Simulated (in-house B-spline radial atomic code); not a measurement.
A run on Tm⁺ (an excited or competing configuration) that did not converge. Method: scalar-relativistic (X2C) wB97X, spin-polarised, spherical fractional occupations, exact exchange averaged over the configuration, Fermi nucleus of rms radius 5.2256 fm; computed with an all-electron radial atomic-structure program (B-spline basis).

Command:
```bash
python run_scf.py task.json out
```
Settings (nuclear radius in fm, mass in u):
```
Z                69
configuration    [Kr] 4d9 4f13 5s2 5p6 6s1 7p1
hamiltonian      x2c
method           wb97x
spin_polarised   True
nucleus          fermi
rms_radius       5.2256
atomic_mass      168.93422
speed_of_light   137.035999084
exact_exchange   averaged over the configuration
```

First and last ten iterations of the last attempt (damped for 15 steps, keeping 80 % of the old Fock matrix, then DIIS):
```
 iter        energy (Eh)    residual
    1      -13560.378938    5.07e-01
    2      -13560.675063    1.53e-01
    3      -13561.013778    8.03e-02
    4      -13561.088032    4.58e-02
    5      -13561.105693    3.05e-02
    6      -13561.111142    2.12e-02
    7      -13561.113401    1.50e-02
    8      -13561.114534    1.08e-02
    9      -13561.115154    7.86e-03
   10      -13561.115509    5.73e-03
  111      -13561.116151    2.18e-04
  112      -13561.116151    1.30e-04
  113      -13561.116151    5.39e-05
  114      -13561.116151    9.20e-05
  115      -13561.116151    2.95e-04
  116      -13561.116151    5.88e-06
  117      -13561.116151    5.99e-06
  118      -13561.116151    1.10e-04
  119      -13561.116151    6.63e-05
  120      -13561.116151    1.52e-05
 not converged after 120 iterations
```

The smallest residual met was 3.1e-06; the threshold is about 7e-07. Over the last five steps the energy moves by less than 2e-08 hartree, but the orbitals didn't meet the threshold. Cost of the run: 47 s on 1 thread of Intel(R) Xeon(R) Platinum 8259CL CPU @ 2.50GHz (shared host).
